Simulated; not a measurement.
Q: Coulomb parameter of the 4d shell of the molybdenum ion Mo3+ in the model configuration [Kr] 4d2 5s1, as a second difference U = [E(n + 0.25) + E(n - 0.25) - 2 E(n)] / (0.25)^2 with all orbitals relaxed. "Bare": the charge of the atom changes with n. "Screened": the 5s shell takes up the change at fixed total charge, which measures U(4d,4d) + U(5s,5s) - 2 U(4d,5s). Method: scalar-relativistic Kohn-Sham, PBEsol, spin-unpolarised, spherical densities, finite nucleus; Fermi nuclear charge, rms radius 4.4091 fm; computed with a radial shooting solver on a logarithmic mesh with Libxc functionals. Estimate both.

A: U(bare) = 13.142 eV, U(screened by 5s) = 1.539 eV, against the Slater integral F0(4d,4d) = 15.784 eV with frozen orbitals.

Time and hardware: 5 timed runs behind this needed 0.07 to 0.08 s of wall time each (median 0.08 s), on one thread (processor not recorded).
